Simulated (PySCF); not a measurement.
## A survey of $^{29}$Si NMR shifts

PySCF 2.14.0 with density-fitted response routines calculation with GIAO PBE0/pcSseg-1 shieldings and geometry from GFN2-xTB; gas phase, no relativistic terms, rapidly exchanging positions averaged, single conformer.

Shieldings were converted by a linear fit to measured shifts: $^{29}$Si (scatter 8.9 ppm rms, 25.8 ppm with the 6 outliers that the fit left out vs TMS, solution or neat liquid). Occasional misses reach two or three times the rms, and more in compound classes unlike the fitted ones.

**Question.** Give the $^{29}$Si shifts of `F[Si@@H](CC[SiH3])P([SiH3])[SiH3]`, `C#C[Si@@H]([SiH2]Cl)[Si@H]([SiH3])NC`, `O=C(/C=C/[SiH3])O[SiH3]`, `C=CC(=C)[SiH2][C@@H](Cl)CF`, `O=C/C=C\O[SiH2][SiH3]`, `COC1=CO[SiH2][SiH2]1`.

**Answer.** 
```
                                                            compound                                              environment  δ (ppm)
       [F:1][Si@@H:2]([CH2:3][CH2:4][SiH3:5])[P:6]([SiH3:7])[SiH3:8]                        Si2: silicon bonded to C, F, P, H     29.7
       [F:1][Si@@H:2]([CH2:3][CH2:4][SiH3:5])[P:6]([SiH3:7])[SiH3:8]                            Si5: silicon bonded to C, 3 H    -63.3
       [F:1][Si@@H:2]([CH2:3][CH2:4][SiH3:5])[P:6]([SiH3:7])[SiH3:8]                     Si7/8: silicon bonded to P, 3 H (×2)    -76.1
[CH:1]#[C:2][Si@@H:3]([SiH2:4][Cl:5])[Si@H:6]([SiH3:7])[NH:8][CH3:9]                       Si4: silicon bonded to Cl, Si, 2 H    -24.6
[CH:1]#[C:2][Si@@H:3]([SiH2:4][Cl:5])[Si@H:6]([SiH3:7])[NH:8][CH3:9]                        Si6: silicon bonded to N, 2 Si, H    -34.5
[CH:1]#[C:2][Si@@H:3]([SiH2:4][Cl:5])[Si@H:6]([SiH3:7])[NH:8][CH3:9]                        Si3: silicon bonded to C, 2 Si, H    -94.0
[CH:1]#[C:2][Si@@H:3]([SiH2:4][Cl:5])[Si@H:6]([SiH3:7])[NH:8][CH3:9]                           Si7: silicon bonded to Si, 3 H   -107.8
                   [O:1]=[C:2](/[CH:3]=[CH:4]/[SiH3:5])[O:6][SiH3:7]                            Si7: silicon bonded to O, 3 H    -40.2
                   [O:1]=[C:2](/[CH:3]=[CH:4]/[SiH3:5])[O:6][SiH3:7]                            Si5: silicon bonded to C, 3 H    -66.8
                                          C=CC(=C)[SiH2][C@@H](Cl)CF                               silicon bonded to 2 C, 2 H    -42.7
                    [O:1]=[CH:2]/[CH:3]=[CH:4]\[O:5][SiH2:6][SiH3:7]                        Si6: silicon bonded to O, Si, 2 H    -32.7
                    [O:1]=[CH:2]/[CH:3]=[CH:4]\[O:5][SiH2:6][SiH3:7]                           Si7: silicon bonded to Si, 3 H    -96.6
                     [CH3:1][O:2][C:3]1=[CH:4][O:5][SiH2:6][SiH2:7]1  Si6: silicon bonded to O, Si, 2 H, in a 5-membered ring    -21.8
                     [CH3:1][O:2][C:3]1=[CH:4][O:5][SiH2:6][SiH2:7]1  Si7: silicon bonded to C, Si, 2 H, in a 5-membered ring    -75.0
```

**Question.** Match the shifts -28.5, -40.5, -71.8 ppm to `C#CCC[C@H](Cl)[SiH2]CF`, `F[C@@H]1C=C[C@@H](CCCl)[SiH2]1`, `N#CCC#C[Si@@H]1C=C(F)C1`.

**Answer.** -28.5: F[C@@H]1C=C[C@@H](CCCl)[SiH2]1 (silicon bonded to 2 C, 2 H, in a 5-membered ring); -40.5: C#CCC[C@H](Cl)[SiH2]CF (silicon bonded to 2 C, 2 H); -71.8: N#CCC#C[Si@@H]1C=C(F)C1 (silicon bonded to 3 C, H, in a 4-membered ring).

Time and hardware: 9 timed runs behind this (PBE0/pcSseg-1 NMR shielding; inputs of 15 to 22 atoms) took 43 s to 1.9 min of wall time each (median 72 s), on one thread of Arm Neoverse N1 or Arm Neoverse V1. The hosts were shared, so the times are rough.
